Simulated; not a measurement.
The structure below was handed to an optimiser as a first guess. CH2Si, drawn as C#[SiH].

```xyz
4

C     -0.8583     0.1834    -0.0054
Si     0.6568    -0.1403     0.0041
H     -1.8934     0.4045    -0.0119
H      2.0949    -0.4475     0.0132
```
Charge 0, spin multiplicity 1.

Question: Where does a relaxation with frozen-core CCSD(T)/def2-TZVP, restricted take it?

Answer: After 4 energy evaluations the energy has fallen by 7.80 kJ/mol and the intended bonds are there. The end point (C∞v): saddle of order 2, 492i, 492i cm⁻¹. The lowest imaginary mode moves mainly H4, H3. The symmetry of the start probably held the run here.
Pushed off the saddle, the structure relaxes by a further 33.13 kJ/mol and now the bonds are those of the previous point (now against before: C–Si 1.66 against 1.60 Å; sorted bond angles differing by up to 55°). The end point (Cs): minimum.

Final geometry:
Bonds (Å): C1–Si2 1.662, C1–H3 1.081, Si2–H4 1.479; angles (°): Si2–C1–H3 150.6, C1–Si2–H4 124.5.

Another start of this set ends 147.4 kJ/mol lower at this level (bonds 2 C–H, 1 C–Si; C2v). The log notes that the restricted HF determinant, a minimum among restricted ones, is lowered by spin polarisation, as is common in HF with low-lying triplets, stretched bonds or diradicals. The multiplicity was held at 1; other spin states were not compared, and one may lie lower. At the end point: The T1 diagnostic is 0.059, a warning sign for a single-reference method. Bonds are judged by distance (1.2 times the sum of covalent radii, 1.32 for bridging hydrogen, 1.5 where pieces are held stiffly; atoms across a flat four-ring of two O, N, S or halogen bridges, and doubly bridged s-block atoms, are not joined).
